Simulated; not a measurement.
The numbers below are computed, except where a source is named.
All-electron atom: neutral cobalt in [Ar] 3d7 4s2. Level of theory: scalar-relativistic Kohn-Sham, r2SCAN, spin-polarised, spherical densities, finite nucleus; open shells are filled with parallel spins first; meta-GGA in the generalised Kohn-Sham scheme; Fermi nuclear charge, rms radius 3.7875 fm (a radial shooting solver on a logarithmic mesh with Libxc functionals).

Local quantities along the radius. ELF = 1/(1 + alpha^2) is the electron localisation function; alpha = (tau - tau_W)/tau_unif compares the Pauli kinetic energy density with that of the uniform gas (summed over spins). tau is taken from the large components.

```
   r/bohr * ELF (the largest magnitude, 1, reaches the edge; | marks zero)
 0.003771 |                                                      *
 0.004355 |                                                      *
  0.00499 |                                                      *
 0.005762 |                                                      *
 0.006655 |                                                      *
 0.007625 |                                                      *
 0.008805 |                                                      *
  0.01009 |                                                      *
  0.01165 |                                                      *
  0.01346 |                                                      *
  0.01542 |                                                      *
   0.0178 |                                                      *
  0.02056 |                                                      *
  0.02356 |                                                      *
   0.0272 |                                                      *
  0.03117 |                                                     *
  0.03599 |                                                    *
  0.04157 |                                                  *
  0.04763 |                                              *
    0.055 |                                       *
  0.06301 |                             *
  0.07277 |                   *
  0.08405 |               *
  0.09629 |               *
   0.1112 |                    *
   0.1284 |                             *
   0.1471 |                                     *
   0.1699 |                                          *
   0.1947 |                                            *
   0.2248 |                                           *
   0.2597 |                                      *
   0.2975 |                           *
   0.3436 |             *
   0.3968 |         *
   0.4546 |             *
    0.525 |                          *
   0.6015 |                                    *
   0.6946 |                                         *
   0.8022 |                                          *
   0.9191 |                                       *
    1.061 |                                  *
    1.216 |                          *
    1.404 |                *
    1.622 |          *
    1.858 |         *
    2.146 |           *
    2.478 |                  *
    2.839 |                          *
    3.279 |                                  *
    3.757 |                                       *
    4.339 |                                         *
    5.011 |                                         *
    5.741 |                                       *
     6.63 |                                *
    7.657 |                    *
    8.772 |        *
    10.13 | *
```

On this mesh the ELF has minima near r = 0.084, 0.40, 1.9 bohr, which separate the shells, and maxima near 0.19 (0.82), 0.80 (0.78), 4.3 (0.77).

The calculation behind this took 0.3 s of wall time on one thread (processor not recorded).
